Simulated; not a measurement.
The numbers below are computed, except where a source is named.
All-electron atom: the erbium ion Er+ in [Kr] 4d10 4f12 5p6 6s1 5d2 (not the ground configuration). Code: a radial shooting solver on a logarithmic mesh with Libxc functionals. Model: scalar-relativistic Kohn-Sham, LDA (Slater exchange, Perdew-Wang correlation), spin-polarised, spherical densities, finite nucleus; open shells are filled with parallel spins first (spin-orbit coupling, left out, can overturn this in heavy ions); Fermi nuclear charge, rms radius 5.2516 fm.

Unscreened Slater integrals over Kohn-Sham orbitals (eV). They are taken over the spin-up orbitals. Empty in this configuration: 5s.

\begin{tabular}{lr}
integral & value \\ \hline
F0(5d,5d) & 10.658 \\
F2(5d,5d) & 5.4113 \\
F4(5d,5d) & 3.5190 \\
F0(5d,6s) & 8.4337 \\
G2(5d,6s) & 2.7102 \\
F0(5d,4f) & 13.874 \\
F2(5d,4f) & 3.2433 \\
F4(5d,4f) & 1.5636 \\
G1(5d,4f) & 1.6137 \\
G3(5d,4f) & 1.2520 \\
G5(5d,4f) & 0.93956 \\
F0(5d,5p) & 12.734 \\
F2(5d,5p) & 5.8320 \\
G1(5d,5p) & 6.6643 \\
G3(5d,5p) & 4.0727 \\
F0(5d,5s) & 13.194 \\
G2(5d,5s) & 4.0268 \\
F0(6s,6s) & 7.4377 \\
F0(6s,4f) & 9.6793 \\
G3(6s,4f) & 0.36954 \\
F0(6s,5p) & 9.1916 \\
G1(6s,5p) & 0.76080 \\
F0(6s,5s) & 9.3508 \\
G0(6s,5s) & 0.40849 \\
F0(4f,4f) & 32.455 \\
F2(4f,4f) & 15.128 \\
F4(4f,4f) & 9.4331 \\
F6(4f,4f) & 6.7701 \\
F0(4f,5p) & 20.361 \\
F2(4f,5p) & 6.9544 \\
G2(4f,5p) & 3.6815 \\
G4(4f,5p) & 2.8217 \\
F0(4f,5s) & 23.026 \\
G3(4f,5s) & 4.3391 \\
F0(5p,5p) & 16.958 \\
F2(5p,5p) & 9.1081 \\
F0(5p,5s) & 18.214 \\
G1(5p,5s) & 12.110 \\
F0(5s,5s) & 19.878 \\
\end{tabular}

Derived for the open shells (J is the average intra-shell exchange parameter used in DFT+U). 4f: F4/F2 = 0.624, F6/F2 = 0.448, J = (286 F2 + 195 F4 + 250 F6)/6435 = 1.221 eV. 5d: Racah B = F2/49 - 5 F4/441 = 0.07054 eV, C = 35 F4/441 = 0.2793 eV, C/B = 3.96, F4/F2 = 0.650, J = (F2 + F4)/14 = 0.6379 eV.

Timing: the calculation behind this took 0.38 s of wall time on one thread (processor not recorded).
